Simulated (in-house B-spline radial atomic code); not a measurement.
Orbital energies and mean radii along the 52-electron series, configuration [Kr] 4d10 4f6. The effective charge is n√(-2ε), a non-relativistic measure. Computed with a B-spline radial code for spherical atoms: Dirac-Hartree-Fock, average of the configuration, finite nuclei.

```
  ion   Z  energy of 3d5/2 (Eh)  mean radius of 3d5/2 (bohr)  energy of 4d5/2 (Eh)  mean radius of 4d5/2 (bohr)  energy of 4f7/2 (Eh)  mean radius of 4f7/2 (bohr)  effective charge of 3d5/2
Ta21+  73               -87.028                      0.18692               -29.159                      0.48957               -21.537                      0.49157                     39.579
 W22+  74                -91.42                      0.18366               -31.228                      0.47791               -23.372                       0.4765                     40.566
Re23+  75               -95.926                      0.18051               -33.363                      0.46681               -25.272                      0.46245                     41.553
Os24+  76               -100.54                      0.17746               -35.562                      0.45621               -27.237                      0.44932                     42.542
Ir25+  77               -105.28                      0.17451               -37.826                      0.44609               -29.265                      0.43701                     43.531
Pt26+  78               -110.12                      0.17166               -40.155                      0.43641               -31.359                      0.42544                     44.521
Au27+  79               -115.08                      0.16889               -42.548                      0.42715               -33.516                      0.41453                     45.512
Hg28+  80               -120.14                      0.16621               -45.006                      0.41828               -35.737                      0.40423                     46.503
Tl29+  81               -125.32                      0.16361               -47.528                      0.40977               -38.021                      0.39448                     47.495
Pb30+  82               -130.61                      0.16109               -50.114                       0.4016                -40.37                      0.38524                     48.488
Bi31+  83               -136.02                      0.15864               -52.765                      0.39375               -42.781                      0.37646                      49.48
Po32+  84               -141.53                      0.15626               -55.479                      0.38621               -45.256                       0.3681                     50.473
At33+  85                     ?                            ?                     ?                            ?                     ?                            ?                          ?
Rn34+  86                     ?                            ?                     ?                            ?                     ?                            ?                          ?
Fr35+  87               -158.74                      0.14953               -64.008                      0.36522               -53.057                      0.34529                     53.454
Ra36+  88                     ?                            ?                     ?                            ?                     ?                            ?                          ?
Ac37+  89               -170.76                      0.14535               -70.014                      0.35245               -58.572                       0.3317                     55.441
Th38+  90               -176.94                      0.14334               -73.113                       0.3464               -61.424                      0.32533                     56.436
```

Problem. Fill in the row of At33+.

Solution. energy of 3d5/2 (Eh): -147.15; mean radius of 3d5/2 (bohr): 0.15396; energy of 4d5/2 (Eh): -58.258; mean radius of 4d5/2 (bohr): 0.37895; energy of 4f7/2 (Eh): -47.793; mean radius of 4f7/2 (bohr): 0.36014; effective charge of 3d5/2: 51.466.

Problem. Fill in the row of Rn34+.

Solution. energy of 3d5/2 (Eh): -152.89; mean radius of 3d5/2 (bohr): 0.15171; energy of 4d5/2 (Eh): -61.101; mean radius of 4d5/2 (bohr): 0.37196; energy of 4f7/2 (Eh): -50.394; mean radius of 4f7/2 (bohr): 0.35255; effective charge of 3d5/2: 52.46.

Problem. Fill in the row of Ra36+.

Solution. energy of 3d5/2 (Eh): -164.7; mean radius of 3d5/2 (bohr): 0.14741; energy of 4d5/2 (Eh): -66.979; mean radius of 4d5/2 (bohr): 0.35872; energy of 4f7/2 (Eh): -55.783; mean radius of 4f7/2 (bohr): 0.33835; effective charge of 3d5/2: 54.447.

Problem. How does the screening of 3d5/2 change?

Solution. Z less the effective charge goes from 33.42 at Z = 73 to 33.56 at Z = 90; as the effective charge is taken from the energy by the non-relativistic formula, relativistic binding enters this too.

Cost: 18 timed runs behind this took 0.6 to 1.6 s of wall time each (median 0.97 s), on one thread (processor not recorded).
